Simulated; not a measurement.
Input:

Input:
```yaml
crystal:
  periodic: [false, false, false]
  atoms:
    - {symbol: N, position_ang: [-0.00000000, -0.00000000, -0.75733144]}
    - {symbol: O, position_ang: [0.00000000, 0.00000000, 0.66266501]}
basis:
  gaussian:
    orbitals: def2-TZVP
hamiltonian:
  xc: {name: PBE}
magnetization: {spin_polarized: true, initial_magnetization: 3}
relax: {f_tol: 0.003, max_steps: 100}
```

Q: What final total energy does it print?

A: -129.64041 Eh (PBE/def2-TZVP). The basis has 62 functions.

This is NO relaxed in the quartet state set by the input (three unpaired electrons), an excited state. The ground state of NO is a doublet, which this run did not relax.
